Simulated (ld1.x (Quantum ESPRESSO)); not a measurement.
**Pseudopotential generation for Tm: TM, PBE, scalar-relativistic.**

The input file (ld1.x (Quantum ESPRESSO) 7.5):

```
&input
   title='Tm', zed=69., rel=1, dft='PBE', iswitch=3,
   config='[Xe] 4f13 5d0 6s2 6p0',
   nld=4, rlderiv=3.65, eminld=-2.0, emaxld=5.0, deld=0.02
 /
 &inputp
   pseudotype=2, tm=.true., lloc=0,
   nlcc=.true., new_core_ps=.true., rcore=1.30,
   file_pseudopw='Tm.UPF', file_wfcaegen='ae.wfc', file_wfcncgen='nc.wfc', file_beta='beta', file_chi='chi'
 /
4
6P  2  1   0.00   0.00  3.35  3.35  0.0
5D  3  2   0.00   0.00  2.70  2.70  0.0
4F  4  3  13.00   0.00  1.30  1.30  0.0
6S  1  0   2.00   0.00  2.80  2.80  0.0
 &test
   configts(1)='4f13 5d0 6s2 6p0'
 /
```

Command:

```bash
ld1.x < Tm.in > Tm.out
```

Output (shortened: banner, matrices, multipoles, cross overlaps and the repeated all-electron block are left out):

```
[... start of the log left out ...]
     s(5D/5D) =  1.000000  <r> =   3.7898  <r2> =   19.1453  r(max) =   2.1242
     s(6S/6S) =  1.000000  <r> =   3.9716  <r2> =   18.0393  r(max) =   3.3314
     s(6P/6P) =  1.000000  <r> =   5.8760  <r2> =   40.1292  r(max) =   4.6688

     ------------------------ End of All-electron run ------------------------

     --------------------- Generating NC pseudopotential ---------------------

      Generating local pot.: lloc=0, matching radius rcloc =   2.8000

      Computing core charge for nlcc:

       r > 1.30 : true rho core
      Core charge pseudized with two Bessel functions
      Integrated core pseudo-charge :  12.20

      Wfc   6P  rcut= 3.373  Using Troullier-Martins method

      Wfc   5D  rcut= 2.694  Using Troullier-Martins method

      Wfc   4F  rcut= 1.305  Using Troullier-Martins method

     ------------------- End of pseudopotential generation -------------------

     Computing logarithmic derivative in   3.65890

       Warning: n=4, l=3 expected 0 nodes, found 1
       Setting wfc to zero for this iteration
       (This warning will only be printed once per wavefunction)

 %%%%%%%%%%%%%%%%%%%%%%%%%%%%%%%%%%%%%%%%%%%%%%%%%%%%%%%%%%%%%%%%%%%%%%%%%%%%%%
     Error in routine run_pseudo (1):
     Errors in PS-KS equation
 %%%%%%%%%%%%%%%%%%%%%%%%%%%%%%%%%%%%%%%%%%%%%%%%%%%%%%%%%%%%%%%%%%%%%%%%%%%%%%

     stopping ...
```

The run stopped because the pseudo-atom solver did not find the valence states with the expected number of nodes, which is the usual sign of a ghost state.

The run took about 1.4 s on one core of a shared server CPU.
